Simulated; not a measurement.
Th II, configuration [Rn] 6d1 7s2 (the NIST ground configuration).

Method: scalar-relativistic Kohn-Sham, LDA (Slater exchange, Perdew-Wang correlation), spin-unpolarised, spherical densities, finite nucleus; Fermi nuclear charge, rms radius 5.7848 fm; computed with a radial shooting solver on a logarithmic mesh with Libxc functionals.

Energy parts (eV):
| part | energy |
|---|---|
| total | -718922.99 |
| kinetic | 836800.66 |
| electron-nucleus | -1811729.16 |
| Hartree | 267973.44 |
| exchange-correlation | -11967.92 |

Orbitals (lengths in bohr, moments of r in powers of bohr; <r^-3> diverges for s and p1/2; r(90%) holds 90 % of the orbital's charge):
[
 {"orbital": "1s", "occ.": "2", "eigenvalue (eV)": "-109835.8", "r(90%)": "0.0261", "<r^-3>": "-"},
 {"orbital": "2s", "occ.": "2", "eigenvalue (eV)": "-20377.71", "r(90%)": "0.0925", "<r^-3>": "-"},
 {"orbital": "2p", "occ.": "6", "eigenvalue (eV)": "-17074.58", "r(90%)": "0.0897", "<r^-3>": "43250"},
 {"orbital": "3s", "occ.": "2", "eigenvalue (eV)": "-5113.087", "r(90%)": "0.224", "<r^-3>": "-"},
 {"orbital": "3p", "occ.": "6", "eigenvalue (eV)": "-4190.323", "r(90%)": "0.234", "<r^-3>": "10400"},
 {"orbital": "3d", "occ.": "10", "eigenvalue (eV)": "-3358.063", "r(90%)": "0.220", "<r^-3>": "1179"},
 {"orbital": "4s", "occ.": "2", "eigenvalue (eV)": "-1290.294", "r(90%)": "0.475", "<r^-3>": "-"},
 {"orbital": "4p", "occ.": "6", "eigenvalue (eV)": "-988.3322", "r(90%)": "0.515", "<r^-3>": "2701"},
 {"orbital": "4d", "occ.": "10", "eigenvalue (eV)": "-674.0725", "r(90%)": "0.549", "<r^-3>": "277.7"},
 {"orbital": "4f", "occ.": "14", "eigenvalue (eV)": "-337.3691", "r(90%)": "0.576", "<r^-3>": "61.19"},
 {"orbital": "5s", "occ.": "2", "eigenvalue (eV)": "-290.5486", "r(90%)": "0.985", "<r^-3>": "-"},
 {"orbital": "5p", "occ.": "6", "eigenvalue (eV)": "-198.1443", "r(90%)": "1.12", "<r^-3>": "622.5"},
 {"orbital": "5d", "occ.": "10", "eigenvalue (eV)": "-98.5515", "r(90%)": "1.35", "<r^-3>": "51.23"},
 {"orbital": "6s", "occ.": "2", "eigenvalue (eV)": "-53.5607", "r(90%)": "2.17", "<r^-3>": "-"},
 {"orbital": "6p", "occ.": "6", "eigenvalue (eV)": "-30.7931", "r(90%)": "2.67", "<r^-3>": "106.1"},
 {"orbital": "7s", "occ.": "2", "eigenvalue (eV)": "-10.2859", "r(90%)": "5.27", "<r^-3>": "-"},
 {"orbital": "6d", "occ.": "1", "eigenvalue (eV)": "-9.6891", "r(90%)": "4.28", "<r^-3>": "4.777"}
]

The highest occupied level is 6d at -9.689 eV. The density falls to 0.001 e/bohr^3 at r = 5.09 bohr.

Timing: the calculation behind this took 2.5 s of wall time on one thread (processor not recorded).
